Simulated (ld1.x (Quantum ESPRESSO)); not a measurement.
**LDA (PZ) RRKJ dataset for oxygen, non-relativistic all-electron reference.**

The input file (ld1.x (Quantum ESPRESSO) 7.5):

```
&input
   title='O', zed=8., rel=0, dft='PZ', iswitch=3,
   config='[He] 2s2 2p4',
   nld=2, rlderiv=2.05, eminld=-4.0, emaxld=5.0, deld=0.02
 /
 &inputp
   pseudotype=2, tm=.false., rho0=0.01, lloc=0,
   nlcc=.true., new_core_ps=.true., rcore=0.90,
   file_pseudopw='O.UPF', file_wfcaegen='ae.wfc', file_wfcncgen='nc.wfc', file_beta='beta', file_chi='chi'
 /
2
2P  2  1   4.00   0.00  1.90  1.90  0.0
2S  1  0   2.00   0.00  1.00  1.00  0.0
 &test
   configts(1)='2s2 2p4'
 /
```

Command:

```bash
ld1.x < O.in > O.out
```

Resulting log (shortened: banner, matrices, multipoles, cross overlaps and the repeated all-electron block are left out):

```
Program LD1 v.7.5
     --------------------------- All-electron run ----------------------------

     O

     atomic number is  8.00
     dft =PZ   lsd =0 sic =0 latt =0  beta=0.20 tr2=1.0E-14
     Exchange-correlation= PZ
                           (   1   1   0   0   0   0   0)
     mesh =1095 r(mesh) =  99.04343 a.u. xmin = -7.00 dx = 0.01250
     1 Ry =  13.60569312 eV

     n l     nl                  e(Ry)          e(Ha)          e(eV)
     1 0     1S 1( 2.00)       -37.5178       -18.7589      -510.4557
     2 0     2S 1( 2.00)        -1.7424        -0.8712       -23.7067
     2 1     2P 1( 4.00)        -0.6766        -0.3383        -9.2055

     final scf error:  1.4E-15 reached in  28 iterations

     Etot =    -148.938663 Ry,     -74.469332 Ha,   -2026.413745 eV

     Ekin =     148.225414 Ry,      74.112707 Ha,    2016.709496 eV
     Encl =    -354.286406 Ry,    -177.143203 Ha,   -4820.312121 eV
     Eh   =      72.650174 Ry,      36.325087 Ha,     988.455970 eV
     Exc  =     -15.527845 Ry,      -7.763922 Ha,    -211.267089 eV

     normalization and overlap integrals

     s(1S/1S) =  1.000000  <r> =   0.2009  <r2> =    0.0545  r(max) =   0.1298
     s(2S/2S) =  1.000000  <r> =   1.1486  <r2> =    1.6080  r(max) =   0.8786
     s(2P/2P) =  1.000000  <r> =   1.2645  <r2> =    2.1314  r(max) =   0.8151

     ------------------------ End of All-electron run ------------------------

     --------------------- Generating NC pseudopotential ---------------------

      Generating local pot.: lloc=0, matching radius rcloc =   1.0000

      Computing core charge for nlcc:

       r > 0.90 : true rho core
      Core charge pseudized with two Bessel functions
      Integrated core pseudo-charge :   0.05

      Wfc   2P  rcut= 1.907  Estimated cut-off energy=       49.21 Ry
      This function has    0 nodes for 0 < r <    1.907

     ------------------- End of pseudopotential generation -------------------

     Computing logarithmic derivative in   2.04281
     Computing logarithmic derivative in   2.04281
     Computing the partial wave expansion
       no projector for channel:   0
     R is outside the sphere for l=    1 j= 0.00

     ---------------------- Testing the pseudopotential ----------------------

     O

     atomic number is  8.00   valence charge is  6.00
     dft =PZ   lsd =0 sic =0 latt =0  beta=0.20 tr2=1.0E-14
     mesh =1095 r(mesh) =  99.04343 xmin = -7.00 dx = 0.01250

     n l     nl             e AE (Ry)        e PS (Ry)    De AE-PS (Ry)
     1 0     2S   1( 2.00)       -1.74241       -1.74241        0.00000
     2 1     2P   1( 4.00)       -0.67659       -0.67659        0.00000

     eps = 8.4E-15  iter = 11

     Etot =    -148.938663 Ry,     -74.469332 Ha,   -2026.413745 eV
     Etotps =   -30.660387 Ry,     -15.330193 Ha,    -417.155811 eV

     Ekin =      18.353208 Ry,       9.176604 Ha,     249.708113 eV
     Encl =     -63.401250 Ry,     -31.700625 Ha,    -862.617956 eV
     Ehrt =      26.315437 Ry,      13.157718 Ha,     358.039756 eV
     Ecxc =      -6.220644 Ry,      -3.110322 Ha,     -84.636177 eV
     (Ecc =      -0.026118 Ry,      -0.013059 Ha,      -0.355355 eV)
     Epseu=      -5.707136 Ry,      -2.853568 Ha,     -77.649548 eV

     ---------------------- End of pseudopotential test ----------------------
```

Generation and configuration tests took about 0.84 s on one core of a shared server CPU.

Transferability test of the new file with ld1.x, input:

```
&input
   title='O', zed=8., rel=0, dft='PZ', iswitch=2,
   config='[He] 2s2 2p4'
 /
 &test
   file_pseudo='O.UPF', nconf=10,
   configts(1)='2s2 2p4',
   configts(2)='2s2 2p3',
   configts(3)='2s2 2p2',
   configts(4)='2s2 2p1',
   configts(5)='2s1 2p5',
   configts(6)='2s0 2p6',
   configts(7)='2s2 2p4.3',
   configts(8)='2s2 2p3.5',
   configts(9)='2s2 2p4', lsdts(9)=1,
   configts(10)='2s2 2p3', lsdts(10)=1
 /
```

```bash
ld1.x < O.test.in > O.test.out
```

Pseudopotential blocks of its output, shortened (energy terms left out; the distinct warnings before each block abridged to one line each):

```
     ---------------------- Testing the pseudopotential ----------------------

     n l     nl             e AE (Ry)        e PS (Ry)    De AE-PS (Ry)
     1 0     2S   1( 2.00)       -1.74241       -1.74241        0.00000
     2 1     2P   1( 4.00)       -0.67659       -0.67659       -0.00000

     eps = 3.3E-15  iter =  9

     Etot =    -148.938663 Ry,     -74.469332 Ha,   -2026.413745 eV
     Etotps =   -30.660385 Ry,     -15.330193 Ha,    -417.155794 eV

     ---------------------- End of pseudopotential test ----------------------

          ---------------------- Testing the pseudopotential ----------------------

     n l     nl             e AE (Ry)        e PS (Ry)    De AE-PS (Ry)
     1 0     2S   1( 2.00)       -2.89182       -2.89250        0.00068
     2 1     2P   1( 3.00)       -1.80766       -1.79006       -0.01760  !

     eps = 4.7E-17  iter =  9

     Etot =    -147.719198 Ry,     -73.859599 Ha,   -2009.822082 eV
     Etotps =   -29.447021 Ry,     -14.723511 Ha,    -400.647135 eV
     dEtot_ae =       1.219465 Ry
     dEtot_ps =       1.213364 Ry,   Delta E=       0.006101 Ry

     ---------------------- End of pseudopotential test ----------------------

          ---------------------- Testing the pseudopotential ----------------------

     n l     nl             e AE (Ry)        e PS (Ry)    De AE-PS (Ry)
     1 0     2S   1( 2.00)       -4.25973       -4.23710       -0.02264  !
     2 1     2P   1( 2.00)       -3.18653       -3.10436       -0.08217  !

     eps = 4.2E-16  iter =  7

     Etot =    -145.241149 Ry,     -72.620574 Ha,   -1976.106497 eV
     Etotps =   -27.013776 Ry,     -13.506888 Ha,    -367.541141 eV
     dEtot_ae =       3.697515 Ry
     dEtot_ps =       3.646610 Ry,   Delta E=       0.050905 Ry

     ---------------------- End of pseudopotential test ----------------------

          Warning: n=2, l=1 expected 0 nodes, found 1
     ---------------------- Testing the pseudopotential ----------------------

     n l     nl             e AE (Ry)        e PS (Ry)    De AE-PS (Ry)
     1 0     2S   1( 2.00)       -5.80851       -5.72033       -0.08819  !
     2 1     2P   1( 1.00)       -4.78011       -4.56008       -0.22003  !

     eps = 2.4E-15  iter = 10

     Etot =    -141.274634 Ry,     -70.637317 Ha,   -1922.139321 eV
     Etotps =   -23.191314 Ry,     -11.595657 Ha,    -315.533900 eV
     dEtot_ae =       7.664029 Ry
     dEtot_ps =       7.469071 Ry,   Delta E=       0.194957 Ry

     ---------------------- End of pseudopotential test ----------------------

          ---------------------- Testing the pseudopotential ----------------------

     n l     nl             e AE (Ry)        e PS (Ry)    De AE-PS (Ry)
     1 0     2S   1( 1.00)       -1.77584       -1.78555        0.00971  !
     2 1     2P   1( 5.00)       -0.70567       -0.71493        0.00926  !

     eps = 7.0E-17  iter = 12

     Etot =    -147.870666 Ry,     -73.935333 Ha,   -2011.882907 eV
     Etotps =   -29.592121 Ry,     -14.796061 Ha,    -402.621320 eV
     dEtot_ae =       1.067997 Ry
     dEtot_ps =       1.068264 Ry,   Delta E=      -0.000267 Ry

     ---------------------- End of pseudopotential test ----------------------

          ---------------------- Testing the pseudopotential ----------------------

     n l     nl             e AE (Ry)        e PS (Ry)    De AE-PS (Ry)
     1 0     2S   1( 0.00)       -1.80761       -1.82544        0.01782  !
     2 1     2P   1( 6.00)       -0.73311       -0.75057        0.01746  !

     eps = 3.2E-15  iter = 12

     Etot =    -146.798328 Ry,     -73.399164 Ha,   -1997.293006 eV
     Etotps =   -28.519334 Ry,     -14.259667 Ha,    -388.025308 eV
     dEtot_ae =       2.140335 Ry
     dEtot_ps =       2.141051 Ry,   Delta E=      -0.000716 Ry

     ---------------------- End of pseudopotential test ----------------------

          ---------------------- Testing the pseudopotential ----------------------

     n l     nl             e AE (Ry)        e PS (Ry)    De AE-PS (Ry)
     1 0     2S   1( 2.00)       -1.45079       -1.44888       -0.00191
     2 1     2P   1( 4.30)       -0.39470       -0.39517        0.00047

     eps = 9.0E-15  iter = 11

     Etot =    -149.098599 Ry,     -74.549299 Ha,   -2028.589780 eV
     Etotps =   -30.820415 Ry,     -15.410208 Ha,    -419.333112 eV
     dEtot_ae =      -0.159936 Ry
     dEtot_ps =      -0.160030 Ry,   Delta E=       0.000094 Ry

     ---------------------- End of pseudopotential test ----------------------

          ---------------------- Testing the pseudopotential ----------------------

     n l     nl             e AE (Ry)        e PS (Ry)    De AE-PS (Ry)
     1 0     2S   1( 2.00)       -2.28636       -2.28846        0.00210
     2 1     2P   1( 3.50)       -1.20819       -1.20345       -0.00474

     eps = 4.8E-15  iter =  9

     Etot =    -148.470484 Ry,     -74.235242 Ha,   -2020.043838 eV
     Etotps =   -30.193133 Ry,     -15.096566 Ha,    -410.798502 eV
     dEtot_ae =       0.468180 Ry
     dEtot_ps =       0.467252 Ry,   Delta E=       0.000927 Ry

     ---------------------- End of pseudopotential test ----------------------

          ---------------------- Testing the pseudopotential ----------------------

     n l     nl             e AE (Ry)        e PS (Ry)    De AE-PS (Ry)
     1 0     2S   1( 1.00)       -1.82646       -1.83189        0.00543  !
     2 1     2P   1( 3.00)       -0.75788       -0.75920        0.00132
     1 0     2S   2( 1.00)       -1.60904       -1.60347       -0.00558  !
     2 1     2P   2( 1.00)       -0.55023       -0.55097        0.00074

     eps = 6.7E-15  iter = 14

     Etot =    -149.042243 Ry,     -74.521121 Ha,   -2027.823017 eV
     Etotps =   -30.764010 Ry,     -15.382005 Ha,    -418.565685 eV
     dEtot_ae =      -0.103580 Ry
     dEtot_ps =      -0.103625 Ry,   Delta E=       0.000046 Ry

     ---------------------- End of pseudopotential test ----------------------

          ---------------------- Testing the pseudopotential ----------------------

     n l     nl             e AE (Ry)        e PS (Ry)    De AE-PS (Ry)
     1 0     2S   1( 1.00)       -3.02002       -3.03265        0.01263  !
     2 1     2P   1( 3.00)       -1.93843       -1.92545       -0.01298  !
     1 0     2S   2( 1.00)       -2.62207       -2.61217       -0.00990  !
     2 1     2P   2( 0.00)       -1.53635       -1.52377       -0.01258  !

     eps = 1.2E-15  iter = 14

     Etot =    -148.014056 Ry,     -74.007028 Ha,   -2013.833819 eV
     Etotps =   -29.739286 Ry,     -14.869643 Ha,    -404.623606 eV
     dEtot_ae =       0.924608 Ry
     dEtot_ps =       0.921099 Ry,   Delta E=       0.003509 Ry

     ---------------------- End of pseudopotential test ----------------------
```
